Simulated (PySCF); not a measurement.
A species of formula C3H11GeN has this rotational fingerprint, computed with PBE0-D3(BJ)/def2-SVP geometry optimisation, gas phase in PySCF:

| Item | Value |
| --- | --- |
| Rotational constants | A = 4639, B = 2386, C = 1807 MHz |
| Dipole components | \|μa\| = 0.24 D, \|μb\| = 0.39 D, \|μc\| = 1.02 D |
| Inertial defect | -41.13 u·Å² |
| κ | -0.59 |

**Question.** Which structure is it? (One computed conformer of each.)
A. GeH3(NHiPr), `CC(C)[NH][GeH3]`
B. Ge(NMeEt)H3, `CC[N](C)[GeH3]`
C. GeHMe2(NHMe) (`[H][Ge]([CH3])([CH3])[NH]C`)
D. GeH2Me(NHEt) (`[H][Ge]([H])([CH3])[NH]CC`)
E. GeH2Me(NMe2), `[H][Ge]([H])([CH3])[N](C)C`
F. `[CH3][Ge]([CH3])([CH3])[NH2]` (Ge(NH2)Me3)

**Answer.** C. It is [H][Ge]([CH3])([CH3])[NH]C, an asymmetric top, point group C1. The candidates at the same level (rigid rotor, commonest isotopes):

```tsv
SMILES	A (MHz)	B (MHz)	C (MHz)	μa (D)	μb (D)	μc (D)	Δ (u·Å²)	point group	rotor
[CH3][Ge]([CH3])([CH3])[NH2]	3007	3001	2856	0.43	0.86	0.41	-159.53	–	–
[H][Ge]([H])([CH3])[NH]CC	8422	1502	1416	0.00	0.44	0.73	-39.57	C1	near-prolate asymmetric top
[H][Ge]([H])([H])[N](C)CC	4836	1895	1546	0.53	0.06	0.20	-44.44	C1	asymmetric top
[H][Ge]([H])([CH3])[N](C)C	4869	2002	1950	0.17	0.07	0.87	-97.06	Cs	near-prolate asymmetric top
[H][Ge]([CH3])([CH3])[NH]C	4639	2386	1807	0.24	0.39	1.02	-41.13	C1	asymmetric top
[H][Ge]([H])([H])[NH]C(C)C	5815	1641	1500	0.75	0.57	0.02	-57.86	C1	near-prolate asymmetric top
```

`[CH3][Ge]([CH3])([CH3])[NH2]` has C 58 % too high; `[H][Ge]([H])([H])[NH]C(C)C` has B 31 % too low; `[H][Ge]([H])([CH3])[N](C)C` has B 16 % too low; `[H][Ge]([H])([CH3])[NH]CC` has A 82 % too high; `[H][Ge]([H])([H])[N](C)CC` has B 21 % too low. No structure here is proved a minimum.

Run times: 6 timed runs behind this (PBE0-D3(BJ)/def2-SVP geometry optimisation; inputs of 16 atoms) took 92 s to 3 min of wall time each (median 2 min), on one thread of various AMD EPYC, Arm Neoverse and Intel Xeon processors. The hosts were shared with other jobs, which can slow a run.
